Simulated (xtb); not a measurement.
xtb input:

```bash
xtb mol.xyz --gfnff --opt tight --chrg 0 --uhf 0
```
mol.xyz:
```
18

C     -2.03547556     0.94955622     0.71038592
C     -0.90105500    -0.06931218     0.59700011
C     -1.40801579    -1.36764907    -0.03507420
C      0.27823015     0.53577642    -0.17267887
C      1.51620223    -0.33898805    -0.21774298
O      2.56000232     0.41141247    -0.83792778
H     -2.41792305     1.21308519    -0.27958611
H     -1.69666404     1.86910913     1.19169335
H     -2.86817573     0.55016869     1.29295441
H     -0.55537761    -0.30021669     1.61213747
H     -2.27217484    -1.75345977     0.50955945
H     -1.71679935    -1.19598663    -1.07023674
H     -0.64668718    -2.14879443    -0.03953189
H     -0.03040691     0.76416450    -1.19804411
H      0.56082980     1.48654128     0.28768705
H      1.80252784    -0.62818616     0.80260964
H      1.32152264    -1.25712694    -0.78288409
H      3.33999389    -0.14689819    -0.91427607
```

Which total energy does the run end on?

-2.55695 Eh (GFN-FF).
